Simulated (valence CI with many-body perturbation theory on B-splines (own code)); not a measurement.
Hs XXVII: E2, M1 decay

Level of theory: valence CI with perturbative core correlation (CI+MBPT): four valence electrons over a frozen Dirac-Fock core [Xe] 4f14 5d10, radial functions for each j: 7 s, 7 p, 7 d, 7 f, 4 g, 2 h, with the one-electron correlation potential Σ1 (screened to all orders), the two-electron term Σ2, the three-electron term Σ3, Breit, model QED; selected single and double excitations, second order for the rest, scaled by the run's own slope (own B-spline code, finite nucleus).

The last digits are not significant, and no measured levels were compared; by estimate large intervals hold to a few tenths of a per cent, small ones and those within an open d or f shell to about a per cent. The start configuration was taken from a lighter ion of the sequence.

Lines 1 to 50 of 120 in falling wavelength, among levels below 34.465 eV, chosen from the decays that carry over 1 % of a level's rate. Wavelengths and rates use the calculated energies. Electric multipoles are in the length gauge, E1 and E2 with the static RPA response of the core. Weak lines are less certain than strong ones. Lines between different terms over intervals too small for the method are left out, as are lines whose strength nearly cancels. Where a level lies close to another of its J and parity, the split of strength between their lines is uncertain.

Levels are named by their leading jj configuration (3d3/2^4 stands for four electrons in 3d with j = 3/2), which in mixed levels can hold well under half, so a name can repeat and another be missing. Letters in brackets count levels of one name in rising energy.

```
λ vac (nm)                       Upper                       Lower  Type   A (s⁻¹)  Branch %
      2069        (5f5/2^3 6s) J=2 [a]            (5f5/2^3 6s) J=1    M1  2.80e+00       3.6
      1477            (5f5/2^3 6s) J=3        (5f5/2^3 6s) J=2 [b]    M1  8.57e+00       2.1
      1316  (5f5/2^2 5f7/2 6s) J=7 [b]      (5f5/2^2 5f7/2 6s) J=8    M1  2.35e+00       2.1
      1105      (5f5/2^2 5f7/2 6s) J=0  (5f5/2^2 5f7/2 6s) J=1 [a]    M1  3.28e+01       2.7
      1044        (5f5/2^3 6s) J=2 [b]        (5f5/2^3 6s) J=2 [a]    M1  1.41e+00       5.0
     873.4            (5f5/2^3 6s) J=5            (5f5/2^3 6s) J=4    M1  4.76e+01     100.0
     741.7  (5f5/2^2 5f7/2 6s) J=7 [b]  (5f5/2^2 5f7/2 6s) J=6 [b]    M1  8.66e+00       7.6
     736.5      (5f5/2^2 5f7/2 6s) J=8  (5f5/2^2 5f7/2 6s) J=7 [a]    M1  5.30e+01     100.0
     708.6          (5f5/2^2 6s^2) J=2          (5f5/2^2 6s^2) J=4    E2  1.56e-03     100.0
     619.1  (5f5/2^2 5f7/2 6s) J=5 [b]  (5f5/2^2 5f7/2 6s) J=5 [a]    M1  4.52e+01       1.4
     611.6            (5f5/2^3 6s) J=3        (5f5/2^3 6s) J=2 [a]    M1  2.27e+01       5.4
     594.2     (5f5/2^3 5f7/2) J=6 [a]     (5f5/2^3 5f7/2) J=5 [a]    M1  1.12e+02       7.6
     487.8  (5f5/2^2 5f7/2 6s) J=7 [a]  (5f5/2^2 5f7/2 6s) J=6 [a]    M1  3.11e+02     100.0
     472.2  (5f5/2^2 5f7/2 6s) J=7 [b]  (5f5/2^2 5f7/2 6s) J=7 [a]    M1  1.52e+01      13.3
     403.4  (5f5/2^2 5f7/2 6s) J=6 [b]  (5f5/2^2 5f7/2 6s) J=5 [a]    M1  7.67e+01      15.0
     401.5  (5f5/2^2 5f7/2 6s) J=2 [a]        (5f5/2^3 6s) J=2 [b]    M1  9.24e+01       3.6
     400.9      (5f5/2 5f7/2 6s^2) J=6      (5f5/2 5f7/2 6s^2) J=5    M1  1.74e+02       4.8
     387.3  (5f5/2^2 5f7/2 6s) J=3 [a]        (5f5/2^3 6s) J=2 [b]    M1  9.14e+01       2.1
     354.7  (5f5/2^2 5f7/2 6s) J=6 [b]  (5f5/2^2 5f7/2 6s) J=6 [a]    M1  1.23e+01       2.4
     349.9     (5f5/2^3 5f7/2) J=6 [a]      (5f5/2 5f7/2 6s^2) J=5    M1  1.71e+01       1.2
     342.6  (5f5/2 5f7/2^2 6s) J=8 [a]  (5f5/2^2 5f7/2 6s) J=7 [b]    M1  1.85e+02       4.7
     332.9  (5f5/2 5f7/2^2 6s) J=7 [a]  (5f5/2^2 5f7/2 6s) J=6 [b]    M1  1.05e+02       2.5
     318.3  (5f5/2 5f7/2^2 6s) J=6 [b]  (5f5/2^2 5f7/2 6s) J=6 [c]    M1  1.25e+02       1.2
     316.0     (5f5/2^3 5f7/2) J=1 [b]               (5f5/2^4) J=0    M1  9.08e+02       1.4
     307.3     (5f5/2^3 5f7/2) J=1 [a]               (5f5/2^4) J=2    M1  7.81e+02       6.0
     297.0  (5f5/2^2 5f7/2 6s) J=4 [c]            (5f5/2^3 6s) J=3    M1  1.12e+03      14.6
     290.0  (5f5/2^2 5f7/2 6s) J=2 [a]        (5f5/2^3 6s) J=2 [a]    M1  2.64e+02      10.2
     282.5  (5f5/2^2 5f7/2 6s) J=3 [a]        (5f5/2^3 6s) J=2 [a]    M1  5.85e+02      13.3
     280.8   (5f5/2^2 5f7/2^2) J=6 [a]      (5f5/2 5f7/2 6s^2) J=6    M1  3.39e+02       3.4
     279.7          (5f7/2^2 6s^2) J=6     (5f5/2^3 5f7/2) J=6 [a]    M1  3.57e+02       1.4
     277.5  (5f5/2 5f7/2^2 6s) J=6 [a]  (5f5/2^2 5f7/2 6s) J=6 [b]    M1  2.96e+02       5.7
     276.8  (5f5/2 5f7/2^2 6s) J=5 [a]  (5f5/2^2 5f7/2 6s) J=4 [c]    M1  4.69e+02       2.6
     272.2      (5f5/2 5f7/2 6s^2) J=1          (5f5/2^2 6s^2) J=0    M1  7.23e+02       1.7
     271.8  (5f5/2 5f7/2^2 6s) J=8 [a]      (5f5/2^2 5f7/2 6s) J=8    M1  7.81e+02      20.0
     266.8   (5f5/2^2 5f7/2^2) J=7 [a]         (5f5/2^3 5f7/2) J=7    M1  8.37e+02      14.1
     266.0     (5f5/2^3 5f7/2) J=5 [a]               (5f5/2^4) J=4    M1  2.11e+03      98.4
     265.0  (5f5/2 5f7/2^2 6s) J=7 [a]  (5f5/2^2 5f7/2 6s) J=7 [a]    M1  3.89e+02       9.2
     263.9  (5f5/2^2 5f7/2 6s) J=6 [a]            (5f5/2^3 6s) J=5    M1  2.28e+03     100.0
     260.6  (5f5/2 5f7/2^2 6s) J=4 [a]  (5f5/2^2 5f7/2 6s) J=3 [b]    M1  2.67e+02       1.1
     255.1     (5f5/2^3 5f7/2) J=3 [a]               (5f5/2^4) J=2    M1  7.30e+01       1.8
     254.3  (5f5/2^2 5f7/2 6s) J=2 [a]            (5f5/2^3 6s) J=1    M1  7.14e+02      27.6
     251.5  (5f5/2 5f7/2^2 6s) J=5 [a]  (5f5/2^2 5f7/2 6s) J=4 [b]    M1  4.46e+02       2.5
     251.4     (5f5/2^3 5f7/2) J=2 [a]               (5f5/2^4) J=2    M1  7.74e+02       2.1
     245.1  (5f5/2^2 5f7/2 6s) J=6 [c]  (5f5/2^2 5f7/2 6s) J=5 [a]    M1  7.58e+01       1.5
     243.0   (5f5/2^2 5f7/2^2) J=7 [a]     (5f5/2^3 5f7/2) J=6 [a]    M1  9.43e+02      15.9
     242.1  (5f5/2^2 5f7/2 6s) J=5 [a]            (5f5/2^3 6s) J=5    M1  7.41e+01       2.7
     242.1        (5f5/2^3 6s) J=2 [b]            (5f5/2^3 6s) J=4    E2  5.80e-01       2.0
     240.6  (5f5/2 5f7/2^2 6s) J=4 [a]  (5f5/2^2 5f7/2 6s) J=4 [b]    M1  2.43e+02       1.0
     239.9  (5f5/2^2 5f7/2 6s) J=7 [b]  (5f5/2^2 5f7/2 6s) J=6 [a]    M1  8.63e+01      75.6
     237.7     (5f5/2^3 5f7/2) J=3 [b]               (5f5/2^4) J=2    M1  2.16e+03      16.6
```

Cost: the run behind this needed 4.9 min of wall time on one thread of Intel Xeon at 2.3 GHz. The host was shared, so the time is rough.
